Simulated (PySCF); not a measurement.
What does the PBE0-D3(BJ)/def2-SVP structure of `[F][Ga]1[CH]=CC[CH2]1` look like in three dimensions?

Z-matrix in Å and degrees, rows numbered from 1:
```
F 
Ga  1  1.7551
C   2  1.9327  1  132.13
C   3  1.3471  2  104.16  1   179.40
C   4  1.5173  3  123.40  2    -0.12
C   5  1.5373  4  114.57  3     2.30
H   3  1.0916  2  134.66  1    -0.09
H   4  1.0998  3  121.36  2  -179.75
H   5  1.1050  4  107.38  3  -121.23
H   5  1.1047  4  107.83  3   126.78
H   6  1.0991  2  113.58  1   -57.14
H   6  1.1009  2  110.38  1    62.72
```

The 6 heavy atoms lie in one plane (0.015 Å rms). The 5-membered ring Ga2–C3–C4–C5–C6 has internal angles of 96.5° to 123.4°; it is almost planar, 0.01 Å rms from its mean plane, widest ring torsion 3°. The C–C distances run from 1.347 Å (C3=C4, drawn double) to 1.537 Å (C5–C6, drawn single), a spread of 0.190 Å. Ga2 (gallium bonded to 2 C and F) is planar (angles 132.1°, 131.3° and 96.5°, sum 360.0°, 0.01 Å off the plane of its three neighbours).

Computed with PBE0-D3(BJ)/def2-SVP geometry optimisation, gas phase (PySCF).

Point group: near Cs, missed by 0.15 Å at most; the miss may be what the optimiser left on a soft mode. Whether it is a minimum is left open (no frequencies).

The PBE0-D3(BJ)/def2-SVP geometry optimisation behind this (12 atoms in its input) took 60 s (wall time) on one thread of Arm Neoverse V1, with a peak memory of 0.51 GiB. The host was shared with other jobs, which can slow a run.
